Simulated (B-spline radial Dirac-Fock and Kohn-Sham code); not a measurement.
# Elastic scattering of 11.7 keV electrons by neutral americium

Level of theory: relativistic (Dirac) partial waves in the static field of the Dirac-Fock atom with Furness-McCarthy exchange, without polarisation or absorption potentials; a radial finite-basis atomic code.

```
θ (°)  dσ/dΩ (a₀²/sr)  Sherman function
    5            25.6             0.000
   10            3.33            -0.001
   15            1.02             0.003
   20           0.435             0.010
   25           0.223             0.015
   30           0.133             0.008
   35          0.0873            -0.011
   40          0.0611            -0.038
   45          0.0452            -0.063
   50          0.0349            -0.072
   55          0.0278            -0.059
   60          0.0226            -0.022
   65          0.0185             0.035
   70          0.0153             0.104
   75          0.0125             0.175
   80          0.0103             0.239
   85         0.00839             0.283
   90         0.00690             0.291
   95         0.00579             0.246
  100         0.00506             0.142
  105         0.00469            -0.011
  110         0.00468            -0.174
  115         0.00500            -0.302
  120         0.00561            -0.375
  125         0.00648            -0.397
  130         0.00754            -0.385
  135         0.00874            -0.352
  140          0.0100            -0.311
  145          0.0113            -0.266
  150          0.0126            -0.223
  155          0.0138            -0.181
  160          0.0148            -0.141
  165          0.0156            -0.104
  170          0.0163            -0.068
  175          0.0167            -0.034
```

The total elastic cross section is 3.90 a₀², the first transport cross section 0.164 a₀² and the second, weighted with (3/2) sin²θ, 0.251 a₀². The mean deflection is ⟨1 − cos θ⟩ = 0.0421, and 1.2 % of the collisions scatter beyond 90°.

On this grid of angles the cross section has a minimum near 110°.

Values without a named source are computed, but for edge energies of neutral atoms, which are taken from tables.
